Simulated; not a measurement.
Polarisability of the lawrencium ion Lr+, [Rn] 5f14 7s2, at imaginary frequency. All-electron calculation, scalar-relativistic Kohn-Sham, LDA (Slater exchange, Perdew-Wang correlation), spin-unpolarised, spherical densities, finite nucleus; Fermi nuclear charge, rms radius 5.95 fm (estimated from 0.836 A^(1/3) + 0.57 fm). Program: a radial shooting solver on a logarithmic mesh with Libxc functionals. Response by self-consistent Sternheimer equations with the Hartree and adiabatic LDA kernel, the relativistic mass of each level held fixed and spin-orbit coupling left out.

| w (hartree) | alpha1(iw) (bohr^3) | alpha2(iw) (bohr^5) |
|---|---|---|
| 0.00266 | 45.87 | 640.1 |
| 0.0143 | 45.73 | 635.7 |
| 0.0360 | 44.95 | 612.8 |
| 0.0697 | 42.62 | 551.2 |
| 0.118 | 37.77 | 449.0 |
| 0.186 | 30.42 | 334.0 |
| 0.280 | 22.24 | 233.3 |
| 0.413 | 15.24 | 154.1 |
| 0.605 | 10.18 | 95.65 |
| 0.892 | 6.764 | 55.66 |
| 1.35 | 4.398 | 30.30 |
| 2.12 | 2.664 | 15.12 |
| 3.59 | 1.394 | 6.511 |
| 6.94 | 0.5514 | 2.129 |
| 17.5 | 0.1243 | 0.3965 |

Static values: alpha1 = 45.87 bohr^3 (6.798 angstrom^3; uncoupled 79.48), alpha2 = 640.3 bohr^5, alpha3 = 6281 bohr^7. C6 = 466.9, C8 = 26790, triple-dipole C9 = 14680 atomic units. One-pole (London) frequency 4 C6 / (3 alpha1^2) = 0.296 hartree, against 0.432 for minus the highest occupied eigenvalue.

The calculation behind this needed 1.3 s of wall time on one thread (processor not recorded).
